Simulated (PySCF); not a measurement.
Order these species by their calculated properties.

All species are isolated and taken at one optimised geometry, non-relativistic unless stated. Electronic properties by PySCF.

Dipoles, sizes and rotational constants follow the conformer. The torsions of the flexible species, by atom-mapped SMILES:
- `[CH3:1][CH2:2][C@H:3]([F:4])[C:5]#[N:6]`: C1–C2–C3–F4 -66°
- `[N:1]#[C:2][C@@H:3]([F:4])[C:5]#[C:6][C:7](=[O:8])[OH:9]`: H–O9–C7–C6 180°
- `[CH3:1][O:2][C:3](=[O:4])[CH2:5][O:6][C:7]([CH3:8])=[O:9]`: C1–O2–C3–O4 2°, O2–C3–C5–O6 163°, C3–C5–O6–C7 -63°, C5–O6–C7–C8 174°
- `[CH3:1][N:2]([SiH3:3])[SiH:4][PH2:5]`: C1–N2–Si4–P5 33°, H–P5–Si4–N2 -95°, H–P5–Si4–N2 172°

The conformers of `O=C(O)C1OCCCO1` and `F[C@@H]1C=NCC1` aren't listed.

**Question.** Rank by HOMO energy, highest first (PBE0/def2-SVPD at GFN2-xTB geometries).
A. `ClC1=CCC=C1`
B. `O=C(O)C1OCCCO1`
C. `CC[C@H](F)C#N`
D. `N#C[C@@H](F)C#CC(=O)O`

**Answer.** A (-6.61 eV), B (-7.69 eV), D (-9.04 eV), C (-9.68 eV).

**Question.** By how much do the two ends of that ranking differ?

**Answer.** By 3.07 eV, between `ClC1=CCC=C1` and `CC[C@H](F)C#N`.

**Question.** Rank by HOMO–LUMO gap, lowest first (PBE0/def2-SVPD at GFN2-xTB geometries).
A. `OC(C1OCCCO1)=O`
B. `F[C@@H]1C=NCC1`
C. `CC[C@H](F)C#N`
D. `ClC1=CCC=C1`

**Answer.** D (5.73 eV), B (7.13 eV), A (7.23 eV), C (9.41 eV).

**Question.** Give the two extremes of that set in kcal/mol.

**Answer.** `ClC1=CCC=C1`: 132 kcal/mol; `CC[C@H](F)C#N`: 217 kcal/mol.

**Question.** Rank by electronic spatial extent ⟨r²⟩ about the centre of nuclear charge, highest first (PBE0/def2-SVPD at GFN2-xTB geometries).
A. `COC(=O)COC(C)=O`
B. `N#C[C@@H](F)C#CC(=O)O`
C. `CC[C@H](F)C#N`
D. `C1(Cl)=CCC=C1`

**Answer.** B (1613 bohr²), A (1374 bohr²), D (701 bohr²), C (650 bohr²).

**Question.** By how much do the two ends of that ranking differ?

**Answer.** By 963 bohr², between `N#C[C@@H](F)C#CC(=O)O` and `CC[C@H](F)C#N`.

**Question.** Rank by static isotropic polarisability, highest first (PBE0/def2-SVPD at GFN2-xTB geometries).
A. `F[C@@H]1C=NCC1`
B. `O=C(O)C1OCCCO1`
C. `COC(=O)COC(C)=O`
D. `ClC1=CCC=C1`

**Answer.** C (73.8 au), B (71.3 au), D (69.2 au), A (51.8 au).

**Question.** Rank by smallest rotational constant, lowest first (GFN2-xTB).
A. `N#C[C@H](C#CC(=O)O)F`
B. `CN([SiH3])[SiH]P` [radical]
C. `F[C@H](C#N)CC`
D. `ClC1=CCC=C1`

**Answer.** A (0.635 GHz), B (1.021 GHz), D (1.639 GHz), C (1.836 GHz).

**Question.** Give the two extremes of that set in cm⁻¹.

**Answer.** `N#C[C@@H](F)C#CC(=O)O`: 0.0212 cm⁻¹; `CC[C@H](F)C#N`: 0.0613 cm⁻¹.

**Question.** Rank by lowest triplet excitation (Tamm–Dancoff), highest first (TDA PBE0/def2-SVPD at GFN2-xTB geometries).
A. `N#C[C@@H](F)C#CC(=O)O`
B. `CC[C@H](F)C#N`
C. `C1C=C(C=C1)Cl`
D. `F[C@@H]1C=NCC1`
E. `O1CCCOC1C(O)=O`
F. `COC(=O)COC(C)=O`

**Answer.** B (6.27 eV), F (5.46 eV), E (4.79 eV), A (4.43 eV), D (4.24 eV), C (3.06 eV).

**Question.** Give the two extremes of that set in kJ/mol.

**Answer.** `ClC1=CCC=C1`: 295 kJ/mol; `CC[C@H](F)C#N`: 605 kJ/mol.

Cost: 7 timed runs behind this (inputs of 11 to 17 atoms) took 11 to 66 s of wall time each (median 29 s), on one thread of various AMD EPYC, Arm Neoverse and Intel Xeon processors. The hosts were shared, so the times are rough.
